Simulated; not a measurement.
Sg+, 105 electrons, occupied as [Rn] 5f14 6d3 7s2. Method: scalar-relativistic Kohn-Sham, revPBE, spin-polarised, spherical densities, finite nucleus; open shells are filled with parallel spins first (spin-orbit coupling, left out, can overturn this in heavy ions); Fermi nuclear charge, rms radius 5.97 fm (estimated from 0.836 A^(1/3) + 0.57 fm); computed with a radial shooting solver on a logarithmic mesh with Libxc functionals.

Local quantities along the radius. ELF = 1/(1 + alpha^2) is the electron localisation function; alpha = (tau - tau_W)/tau_unif compares the Pauli kinetic energy density with that of the uniform gas (summed over spins). tau is taken from the large components.

```
   r/bohr * ELF (the largest magnitude, 1, reaches the edge; | marks zero)
0.0004731 |                                                      *
0.0005551 |                                                      *
0.0006463 |                                                      *
0.0007584 |                                                      *
0.0008829 |                                                      *
 0.001036 |                                                      *
 0.001206 |                                                      *
 0.001416 |                                                      *
 0.001661 |                                                      *
 0.001934 |                                                      *
 0.002269 |                                                      *
 0.002642 |                                                      *
   0.0031 |                                                      *
 0.003609 |                                                      *
 0.004235 |                                                     *
  0.00497 |                                                     *
 0.005786 |                                                    *
  0.00679 |                                                  *
 0.007905 |                                             *
 0.009276 |                                      *
   0.0108 |                             *
  0.01267 |                     *
  0.01487 |                 *
  0.01731 |                   *
  0.02032 |                         *
  0.02365 |                                *
  0.02776 |                                      *
  0.03231 |                                        *
  0.03792 |                                      *
   0.0445 |                                *
   0.0518 |                       *
  0.06079 |                  *
  0.07077 |                      *
  0.08305 |                               *
  0.09669 |                                     *
   0.1135 |                                    *
   0.1332 |                           *
    0.155 |                  *
   0.1819 |                    *
   0.2118 |                               *
   0.2485 |                                      *
   0.2893 |                                    *
   0.3395 |                        *
   0.3984 |               *
   0.4638 |                     *
   0.5443 |                                *
   0.6336 |                                  *
   0.7436 |                              *
   0.8657 |                          *
    1.016 |                         *
    1.192 |                          *
    1.388 |                          *
    1.629 |                       *
    1.896 |                   *
    2.225 |                  *
     2.59 |                     *
     3.04 |                        *
    3.567 |                       *
    4.153 |                 *
    4.873 |        *
    5.673 |  *
    6.657 *
     7.75 *
    9.095 *
```

On this mesh the ELF has minima near r = 0.015, 0.061, 0.16, 0.40, 2.2 bohr, which separate the shells, and maxima near 0.032 (0.75), 0.097 (0.69), 0.25 (0.70), 0.63 (0.64), 1.4 (0.49), 3.0 (0.45).

The run behind this took 0.49 s (wall time) on one thread (processor not recorded).
